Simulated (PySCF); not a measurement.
Excitations are Tamm–Dancoff values on a coarser integration grid. The basis has no diffuse functions, so Rydberg states are missing or too high.

**CH3ClSi, SMILES `C[Si]Cl` (charge 0, multiplicity 1)**

Calculation: ωB97X-D3(BJ)/def2-TZVP // PBE0-D3(BJ)/def2-SVP (PySCF).

```json
{
 "HOMO": "-9.04 eV",
 "dipole_moment": "1.85 D",
 "LUMO": "-0.49 eV",
 "HOMO–LUMO gap": "8.55 eV",
 "S1 excitation (TDA)": "3.12 eV",
 "S1 oscillator strength": "0.036",
 "brightest of the four lowest singlets (TDA)": "6.11 eV",
 "T1 excitation (TDA)": "1.78 eV",
 "S1–T1 gap (TDA)": "1.34 eV",
 "total_energy": "-789.6998 Ha",
 "cost": "about 90 core-seconds (a rough figure)"
}
```

Bonds (Å): C1–Si2 1.897, C1–H4 1.101, C1–H5 1.105, C1–H6 1.105, Si2–Cl3 2.107. Angles (°): Si2–C1–H4 111.9, Si2–C1–H5 110.3, Si2–C1–H6 110.3, H4–C1–H5 108.9, H4–C1–H6 108.9, H5–C1–H6 106.4, C1–Si2–Cl3 98.0.
Charge 0, spin multiplicity 1.
